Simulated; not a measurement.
Ionisation ladder of uranium, from U LXVII to U LXXXVIII. Each ion is in the ground configuration listed by NIST, and IE = E(next ion) - E(this ion). All-electron calculation, non-relativistic Kohn-Sham, PBE, spin-polarised, spherical densities, point nucleus; open shells are filled with parallel spins first (spin-orbit coupling, left out, can overturn this in heavy ions); relativity is left out, which matters for an element this heavy. Program: a radial shooting solver on a logarithmic mesh with Libxc functionals.

| species | configuration | E (hartree) | IE, Delta-SCF (eV) | -e(HOMO) (eV) | HOMO | IE, NIST (eV) | kind | error (eV) |
|---|---|---|---|---|---|---|---|---|
| U LXVII | [Ar] 3d8 | -21553.9336 | 7751.0 | 7667.7 | 3d down | 7730 | theory | +21.0 |
| U LXVIII | [Ar] 3d7 | -21269.0885 | 7917.9 | 7834.4 | 3d down | 7910 | theory | +7.9 |
| U LXIX | [Ar] 3d6 | -20978.1099 | 8085.1 | 8001.5 | 3d down | 8090 | theory | -4.9 |
| U LXX | [Ar] 3d5 | -20680.9884 | 8301.6 | 8215.3 | 3d up | 8260 | theory | +41.6 |
| U LXXI | [Ar] 3d4 | -20375.9096 | 8474.8 | 8388.1 | 3d up | 8650 | theory | -175.2 |
| U LXXII | [Ar] 3d3 | -20064.4653 | 8648.7 | 8561.7 | 3d up | 8830 | theory | -181.3 |
| U LXXIII | [Ar] 3d2 | -19746.6299 | 8823.1 | 8735.9 | 3d up | 9030 | theory | -206.9 |
| U LXXIV | [Ar] 3d1 | -19422.3853 | 8997.7 | 8910.4 | 3d up | 9210 | theory | -212.3 |
| U LXXV | [Ar] | -19091.7246 | 9472.4 | 9398.2 | 3p | 9720 | theory | -247.6 |
| U LXXVI | [Ne] 3s2 3p5 | -18743.6188 | 9619.8 | 9546.4 | 3p down | 9870 | theory | -250.2 |
| U LXXVII | [Ne] 3s2 3p4 | -18390.0959 | 9764.7 | 9692.8 | 3p down | 10040 | theory | -275.3 |
| U LXXVIII | [Ne] 3s2 3p3 | -18031.2484 | 9956.5 | 9881.0 | 3p up | 10200 | theory | -243.5 |
| U LXXIX | [Ne] 3s2 3p2 | -17665.3554 | 10106.4 | 10031.7 | 3p up | 11410 | theory | -1303.6 |
| U LXXX | [Ne] 3s2 3p1 | -17293.9530 | 10253.7 | 10180.6 | 3p up | 11600 | theory | -1346.3 |
| U LXXXI | [Ne] 3s2 | -16917.1369 | 10558.7 | 10494.0 | 3s | 11990 | theory | -1431.3 |
| U LXXXII | [Ne] 3s1 | -16529.1119 | 10713.3 | 10648.2 | 3s up | 12160 | theory | -1446.7 |
| U LXXXIII | [Ne] | -16135.4068 | 24808 | 24610 | 2p | 25260 | theory | -452.2 |
| U LXXXIV | [He] 2s2 2p5 | -15223.7379 | 25200 | 25005 | 2p down | 25680 | theory | -480.4 |
| U LXXXV | [He] 2s2 2p4 | -14297.6695 | 25583 | 25393 | 2p down | 26150 | theory | -566.5 |
| U LXXXVI | [He] 2s2 2p3 | -13357.4947 | 26104 | 25903 | 2p up | 26590 | theory | -485.7 |
| U LXXXVII | [He] 2s2 2p2 | -12398.1803 | 26505 | 26305 | 2p up | 31060 | theory | -4555.4 |
| U LXXXVIII | [He] 2s2 2p1 | -11424.1554 | 26897 | 26702 | 2p up | 31640 | theory | -4743.5 |

Reference values: NIST Atomic Spectra Database (exp. = measured, semi-emp. = semi-empirical, theory = theoretical value adopted there). The ionisation energy per charge of the ion left behind rises most, in proportion, at U LXXXIII ([Ne]), from 130.65 to 298.89 eV. Relativity is left out here, which matters for elements this heavy. Open shells are spherical and high-spin; term and fine-structure splittings are not resolved.

Timing: 23 timed runs behind this needed 0.04 to 0.12 s of wall time each (median 0.09 s), on one thread (processor not recorded).
